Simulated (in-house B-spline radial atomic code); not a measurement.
Radial electron density of the francium ion Fr⁺, [Xe] 4f14 5d10 6s2 6p6. Method: scalar-relativistic (X2C) wB97X, spin-polarised, spherical fractional occupations, Fermi nucleus of rms radius 5.6951 fm. Calculated with a B-spline radial code for spherical atoms.

One-electron X2C: radii and densities carry no picture-change correction, so inner-shell <1/r> comes out high (for 1s by about 2 % at Z = 33, 5 % at 54, 10 % at 75, 30 % at 118) and <r> low.

Columns: r (bohr), 4πr²n(r) (electrons per bohr), bar.

```
 0.00023     4.59 #
0.000287    6.121 ##
0.000358    8.107 ##
0.000447    10.69 ###
0.000559    14.06 ####
0.000697    18.32 #####
0.000871    23.78 ######
 0.00109    30.69 ########
 0.00136    39.11 ##########
 0.00169    49.07 #############
 0.00212    61.31 ################
 0.00264    74.74 ####################
  0.0033    89.45 #######################
 0.00412    104.1 ###########################
 0.00514    117.1 ###############################
 0.00642    126.6 #################################
 0.00801    130.6 ##################################
    0.01    128.1 ##################################
  0.0125    120.2 ################################
  0.0156    111.4 #############################
  0.0195    108.5 ############################
  0.0243    117.7 ###############################
  0.0303    138.7 ####################################
  0.0379    161.1 ##########################################
  0.0473    167.6 ############################################
  0.0591    152.5 ########################################
  0.0737    133.4 ###################################
  0.0921    136.1 ####################################
   0.115    155.7 #########################################
   0.144    152.9 ########################################
   0.179    117.6 ###############################
   0.224    93.45 #########################
   0.279    104.9 ############################
   0.349    108.2 ############################
   0.435    77.13 ####################
   0.544    44.71 ############
   0.679    33.84 #########
   0.847    28.69 ########
    1.06    18.98 #####
    1.32    11.06 ###
    1.65     7.39 ##
    2.06    5.198 #
    2.57    2.946 #
    3.21     1.19 
    4.01   0.3088 
       5  0.04827 
    6.24 0.004165 
     7.8 0.0001628
```

On this grid the curve has 4 maxima, near 0.00801, 0.0473, 0.115, 0.349 bohr.

The 6s up radial function P(r) = rR(r), positive near the nucleus:

| r (bohr) | P |
| --- | --- |
| 0.00023 | 0.02747 |
| 0.000358 | 0.03647 |
| 0.000559 | 0.04792 |
| 0.000871 | 0.06207 |
| 0.00136 | 0.07903 |
| 0.00212 | 0.09761 |
| 0.0033 | 0.1147 |
| 0.00514 | 0.1235 |
| 0.00801 | 0.1117 |
| 0.0125 | 0.06257 |
| 0.0195 | -0.03179 |
| 0.0303 | -0.1373 |
| 0.0473 | -0.1485 |
| 0.0737 | 0.03641 |
| 0.115 | 0.2284 |
| 0.179 | -0.007098 |
| 0.279 | -0.3205 |
| 0.435 | 0.1514 |
| 0.679 | 0.4323 |
| 1.06 | -0.4108 |
| 1.65 | -0.8889 |
| 2.57 | -0.4703 |
| 4.01 | -0.08919 |
| 6.24 | -0.004857 |

Time and hardware: the calculation behind this took 2.3 s on one thread (processor not recorded).
